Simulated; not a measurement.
PBE against PBE0 for [GeBr2]+, multiplicity 2. Each level is taken at its own relaxed geometries (where no basis is named, def2-TZVP; DFT functionals carry a dispersion term only where D3 is named).

The structure compared is the lowest at PBE0 among those that both levels reach and that pass the checks made (modes over 15 cm⁻¹, clear bonding, no singlet with degenerate open orbitals and, where defined, T1 under 0.022 for singlets or 0.03 for open shells and <S²> within 0.1 of the pure value). Its geometry at PBE0:

```xyz
3

Ge     0.0254    -0.0404     0.7241
Br     1.0890    -1.5833    -0.4902
Br    -1.1144     1.6237    -0.2340
```
Charge +1, spin multiplicity 2.

```csv
quantity,PBE,PBE0,PBE − PBE0
mean Br–Ge bond (Å),2.266,2.233,+0.033
highest mode (cm⁻¹),336,362,-26
harmonic zero-point energy (kcal/mol),0.97,1.05,-0.08
```

The ab initio and DFT runs are unrestricted. Only some starts were tried; other isomers or loose complexes may lie lower. Modes are matched by rank, not by symmetry. 

PBE0 is itself an approximate functional, so these are differences between two approximations. Differences are taken before rounding.
Like structures have the same bonds, angles within 12° and torsions within 30°; open shells and d-metal species must also agree within 0.045 Å and 12 % in the top mode, and such a diatomic may not be both longer by over 0.015 Å and stiffer by over 3 % at one level, to screen out the grossest mismatches of electronic state.
Bonds are judged by distance (1.2 times the sum of covalent radii, 1.32 for bridging hydrogen, 1.5 where pieces are held stiffly; atoms across a flat four-ring of two O, N, S or halogen bridges, and doubly bridged s-block atoms, are not joined).
